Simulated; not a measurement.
Exchange energies: the exact (Fock) value of the Kohn-Sham orbitals and density-functional approximations, in hartree. Species: Am [Rn] 5f7 7s2; Be [He] 2s2. Method: non-relativistic Kohn-Sham, exchange-only B88, spin-polarised, spherical densities, point nucleus; computed with a radial shooting solver on a logarithmic mesh with Libxc functionals. Every spin shell is full or empty, so the densities are truly spherical. Functionals are evaluated on that one density, not self-consistently.

[
 {"functional": "exact", "Am": "-454.715", "Be": "-2.65577"},
 {"functional": "LDA", "Am": "-438.75", "Be": "-2.3064"},
 {"functional": "PBEsol", "Am": "-447.13", "Be": "-2.5132"},
 {"functional": "RPBE", "Am": "-453.70", "Be": "-2.6743"},
 {"functional": "PW91", "Am": "-454.94", "Be": "-2.6395"},
 {"functional": "OPTX", "Am": "-464.25", "Be": "-2.6573"},
 {"functional": "WC", "Am": "-452.13", "Be": "-2.5741"},
 {"functional": "AM05", "Am": "-439.51", "Be": "-2.3817"},
 {"functional": "SOGGA", "Am": "-447.10", "Be": "-2.5093"},
 {"functional": "G96", "Am": "-456.90", "Be": "-2.6510"},
 {"functional": "APBE", "Am": "-455.72", "Be": "-2.6726"},
 {"functional": "r2SCAN", "Am": "-453.72", "Be": "-2.6499"},
 {"functional": "MS2", "Am": "-451.68", "Be": "-2.6721"},
 {"functional": "TASK", "Am": "-446.94", "Be": "-2.6013"}
]

Time and hardware: of two timed runs behind this, the shorter took 0.13 s of wall time and the longer 0.49 s, on one thread (processor not recorded).
